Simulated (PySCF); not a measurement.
## 29Si chemical shifts

PySCF calculation with structure optimised with GFN2-xTB and shieldings: GIAO PBE0/pcSseg-1; equivalent nuclei averaged, single conformer, gas phase, non-relativistic.

Shieldings were converted by a linear fit to measured shifts: 29Si: δ = 279.94 − 0.822σ (rms 8.9 ppm, 72 shifts, 25.8 ppm with the 6 outliers that the fit left out vs TMS, solution or neat liquid). Occasional misses reach two or three times the rms, and more in compound classes unlike the fitted ones.

**Question.** Give the 29Si shifts of `[SiH3]n1ncc(Cl)n1`, `FCC[C@]1(F)COCC[SiH2]1`, `C#CCCC[SiH]1CCC1`, `O=CNC1=C[SiH2]C=CC1`, `C=C[C@@H](CC)C1=C[SiH2]C1`.

**Answer.** 
| compound | environment | δ (ppm) |
| --- | --- | --- |
| [SiH3]n1ncc(Cl)n1 | silicon bonded to N, 3 H | -41.7 |
| FCC[C@]1(F)COCC[SiH2]1 | silicon bonded to 2 C, 2 H, in a 6-membered ring | -46.1 |
| C#CCCC[SiH]1CCC1 | silicon bonded to 3 C, H, in a 4-membered ring | -7.2 |
| O=CNC1=C[SiH2]C=CC1 | silicon bonded to 2 C, 2 H, in a 6-membered ring | -66.0 |
| C=C[C@@H](CC)C1=C[SiH2]C1 | silicon bonded to 2 C, 2 H, in a 4-membered ring | -49.2 |

**Question.** Order these by 29Si shift, lowest first.
A. CCC1=C[C@@H]2C[SiH2][C@H]1C2
B. C=CCC1=C[C@@H](C)[SiH2]C1
C. N#C[SiH](C#N)CCCl
D. C=CC[C@@]1(C=C)[SiH2][C@@H]1C
E. C=CO[SiH](C)C

**Answer.** D (-105.5 ppm, silicon bonded to 2 C, 2 H, in a 3-membered ring), C (-68.1 ppm, silicon bonded to 3 C, H), A (-45.8 ppm, silicon bonded to 2 C, 2 H, in a 5-membered ring), B (-26.8 ppm, silicon bonded to 2 C, 2 H, in a 5-membered ring), E (-7.0 ppm, silicon bonded to 2 C, O, H).

Time and hardware: 10 timed runs behind this (PBE0/pcSseg-1 NMR shielding; inputs of 11 to 23 atoms) took 9.1 s to 3.8 min of wall time each (median 62 s), on one thread of various AMD EPYC, Arm Neoverse and Intel Xeon processors (where recorded). Some hosts were shared with other jobs, which can slow a run.
